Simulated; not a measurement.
Geometry (Å), basis def2-TZVPD:
```xyz
8

B     -0.90525     0.12045    -0.02410
N      0.71029    -0.09451     0.01891
H     -1.36095    -0.64786    -0.85475
H     -1.11820     1.28062    -0.33486
H     -1.34300    -0.12422     1.08786
H      0.99669    -1.06772     0.27860
H      1.19725     0.52556     0.70812
H      1.18241     0.09293    -0.89683
```

Output of a run of the program:

```
WARN dft: RAYON_NUM_THREADS=1 ignored (pool sized by the plan → 1); use --threads N
Functional definition: wB97X
integrals: 0.04 GiB planned
650 factors; their error is unknown
integrals: 0.07 GiB planned
316 factors; integrals over basis functions are off by at most 3.6e-6 eV
mean field: 0.62 GiB planned
mean field evaluation 1: about -2262.3669 eV, gradient 1.2e1 eV
mean field evaluation 2: about -2263.4374 eV, gradient 5.6e0 eV
mean field evaluation 4: about -2263.6497 eV, gradient 7.8e-1 eV
mean field evaluation 8: about -2263.6834 eV, gradient 8.5e-2 eV
mean field evaluation 16: about -2263.6550 eV, gradient 5.2e-3 eV
mean field evaluation 32: about -2263.0249 eV, gradient 2.8e0 eV
integrals: 0.14 GiB planned
a density is far from that of the atoms, so the factors are made again for it
947 factors; integrals over basis functions are off by at most 1.0e-3 eV
317 factors; integrals over basis functions are off by at most 3.6e-6 eV
mean field: 0.73 GiB planned
mean field -2263.65502614 eV, -83.1877878500 hartree, gradient 2.2e-5 eV, S^2 0.751035; 0 other end points of the search recorded, 0 dependent functions left out
reference -2263.65503038 eV, -83.1877880061 hartree; 10, 9 occupied and 118, 119 virtual orbitals, 947 factors
Total energy: -2263.65503038 eV, -83.1877880061 hartree
```

Write an input that produces this run.

This is not unique; one that fits is 
Input:
```yaml
crystal:
  periodic: [false, false, false]
  atoms:
    - {symbol: B, position_ang: [-0.90524641, 0.12044635, -0.02410025]}
    - {symbol: N, position_ang: [0.71029122, -0.09450685, 0.01890999]}
    - {symbol: H, position_ang: [-1.36095452, -0.64785713, -0.85475039]}
    - {symbol: H, position_ang: [-1.11820378, 1.28062491, -0.33486486]}
    - {symbol: H, position_ang: [-1.34299992, -0.12421564, 1.08785845]}
    - {symbol: H, position_ang: [0.99669065, -1.06772454, 0.27859942]}
    - {symbol: H, position_ang: [1.19724742, 0.52555641, 0.70812051]}
    - {symbol: H, position_ang: [1.18241362, 0.09293220, -0.89683177]}
basis:
  gaussian:
    orbitals: def2-TZVPD
hamiltonian:
  xc: {name: wB97X}
total_charge: -1
magnetization: {spin_polarized: true, initial_magnetization: 1}
```
